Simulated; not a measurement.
Reactions of CH7AlO2Si (`[CH3][Al]([OH])[O][SiH3]`).

Gas-phase electronic energies from the program, PBE0-D4/def2-TZVP geometries. CCSD(T)/CBS adds triple-zeta CCSD(T) − MP2 to the extrapolated MP2 energy (def2 sets, frozen cores). For Mg outer-core shells are correlated without core-valence functions, which leaves a few kJ/mol of doubt a bond. One conformer a species, not always the lowest.

Problem. Order these by ΔE at CCSD(T)/CBS, lowest first. (Estimate.)
A. `[CH3][Al]([OH])[O][SiH3]` + `[AlH2][O]C[SiH3]` → `[AlH2][O]C[SiH2][SiH3]` + `[CH3][Al]([OH])[OH]`
B. `[CH3][Al]([OH])[O][SiH3]` + `[CH3][Mg][NH2]` → `[CH3][Al]([NH2])[OH]` + `[CH3][Mg][O][SiH3]`
C. `[CH3][Al]([OH])[O][SiH3]` + `[SiH3]BO[SiH3]` → `[OH][Al]([O][SiH3])[O][SiH3]` + `CB[SiH3]`
D. `[CH3][Al]([OH])[O][SiH3]` + `[SiH3]C#CS` → `[SiH3]C#CS[SiH3]` + `[CH3][Al]([OH])[OH]`
E. `[CH3][Al]([OH])[O][SiH3]` + `OC(O)[SiH3]` → `OC([SiH3])O[SiH3]` + `[CH3][Al]([OH])[OH]`
F. `[CH3][Al]([OH])[O][SiH3]` + `[CH3][Al-]1([Cl])[O]C=CC=[O+]1` → `[CH3][Al-]1([OH])[O]C=CC=[O+]1` + `[CH3][Al]([Cl])[O][SiH3]`

Solution. B (-33.0 kJ/mol), C (-20.8 kJ/mol), F (+11.8 kJ/mol), E (+27.2 kJ/mol), D (+49.7 kJ/mol), A (+109.3 kJ/mol).

Largest T1 diagnostic: 0.017, for `[CH3][Al-]1([OH])[O]C=CC=[O+]1`.

Wall-clock times of runs on species here: PBE0-D4/def2-TZVP vibrational analysis (14 runs), 60 s to 3.7 min each. They ran on 2 to 8 threads of various AMD EPYC, Arm Neoverse and Intel Xeon processors (where recorded), plus one NVIDIA H100 GPU for 2 of the runs. Some shared hosts and GPUs; development build.
